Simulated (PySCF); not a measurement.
How PBE and B3LYP compare on the HOMO–LUMO gap of the Kohn–Sham levels of molecules with a metal or metalloid centre.

Values in eV, from PySCF. Where two bases are given, the first is that of PBE. B3LYP is a level with its own limits.

```tsv
system	basis	PBE	B3LYP	PBE − B3LYP
Ge(Me)(SMe)3 singlet	def2-SVP	4.16	5.83	-1.67
Si(F)2(OH)(SH) singlet	def2-TZVP	5.86	7.58	-1.72
Ga(Br)3 singlet	def2-TZVP	4.10	5.67	-1.57
F[Si](F)(F)[S][GeH3] singlet	def2-TZVP	5.03	6.67	-1.63
[OH][Al]([OH])[NH][GeH3] singlet	def2-TZVP	4.65	6.31	-1.66
Zn(SiH3)(SiMe3) singlet	def2-SVP	4.13	5.47	-1.34
B(OH)(OMe)(SiMe3) singlet	def2-SVP	5.65	7.50	-1.85
Sn(Me)(SH)3 singlet	def2-TZVP	3.59	5.14	-1.54
Se(OH)(NH2) singlet	def2-TZVP	3.81	5.51	-1.70
Ga(Me)3(SH2) singlet	def2-TZVP	4.67	6.38	-1.71
Si(CCH)(Me)3 singlet	def2-TZVP	6.12	7.85	-1.72
Cd(H)(Et) singlet	def2-TZVP	4.58	5.85	-1.28
In(Vi)(OH)(NH2) singlet	def2-TZVP	3.80	5.51	-1.71
In(Me)2(Et) singlet	def2-TZVP	3.63	4.95	-1.32
Ge(F)(GeH3)3 singlet	def2-TZVP	4.90	6.37	-1.47
Zn(Br)(OH) singlet	def2-TZVP	4.51	6.26	-1.75
B(Cl)(Me)(SiMe3) singlet	def2-SVP	3.69	5.52	-1.83
B(Cl)(H)(iPr) singlet	def2-TZVP	4.60	6.52	-1.92
O[Si](O)(O)/C=C/[Si](O)(O)O singlet	def2-SVP	4.73	6.74	-2.02
C[SiH2]O[SiH2]OB(C)C singlet	def2-SVP	5.61	7.65	-2.04
B(H)(Cl)2 singlet	def2-TZVP	5.10	7.04	-1.94
Si(Cl)(Br)(Me)(Vi) singlet	def2-TZVP	4.92	6.65	-1.73
Mg(F)(SeH) singlet	def2-TZVP	3.61	4.88	-1.27
F[SiH2]C#C[Si](Cl)(Cl)Cl singlet	def2-TZVP	4.87	6.56	-1.69
```

### Question
What do these rows say about the size and sign of the difference from B3LYP?

### Answer
The mean difference from B3LYP is -1.67 eV (median -1.71) and the mean absolute one 1.67 eV (median 1.71); PBE lies above in 0 and below in 24 of 24 cases. It is closest for Mg(F)(SeH) singlet (-1.27), Cd(H)(Et) singlet (-1.28), In(Me)2(Et) singlet (-1.32) and furthest off for C[SiH2]O[SiH2]OB(C)C singlet (-2.04), O[Si](O)(O)/C=C/[Si](O)(O)O singlet (-2.02), B(H)(Cl)2 singlet (-1.94).
